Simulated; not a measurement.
Consider the ligand exchange at a Ge–C bond: `C[CH]([GeH3])C#N` + `CCN` → `CC[NH][GeH3]` + `CCC#N`.

Gas-phase electronic energies from the program, PBE0-D4/def2-TZVP geometries. CCSD(T)/CBS adds triple-zeta CCSD(T) − MP2 to the extrapolated MP2 energy (def2 sets, frozen cores). DFT in def2-TZVPP. B3LYP here is the variant with VWN-RPA as its local correlation; programs differ in this. For Ge outer-core shells are correlated without core-valence functions, which leaves a few kJ/mol of doubt a bond. Scalar relativity is left out up to krypton. Each species was taken in one conformer, which may not be the lowest.

**Question.** Is it downhill or uphill in electronic energy at CCSD(T)/CBS, and by how much? (Estimate.)

**Answer.** The program gave: Downhill: ΔE = -15.1 kJ/mol.

**Question.** What do these levels give: PBE-D4, B2PLYP, PBE0, B3LYP, HF/def2-TZVPP, CCSD/CBS(def2)? (Best estimate.)

**Answer.** The program gave: PBE-D4 -11.8, B2PLYP -19.4, PBE0 -15.0, B3LYP -20.1, HF/def2-TZVPP -29.8, CCSD/CBS(def2) -16.8 kJ/mol.

Largest T1 diagnostic among the species: 0.012.

In def2-TZVPP, CCSD(T) changes the Hartree–Fock value by +13.5 kJ/mol (the triples alone add +1.6 kJ/mol) and MP2 changes it by +14.8 kJ/mol.

Wall times of runs on species here: PBE0-D4/def2-TZVP vibrational analysis (3 runs), 47 to 75 s each. They ran on 2 to 4 threads of AMD EPYC 7R13 or Arm Neoverse V1 (where recorded), plus one NVIDIA H100 GPU for one of the runs. Some shared hosts and GPUs; development build.
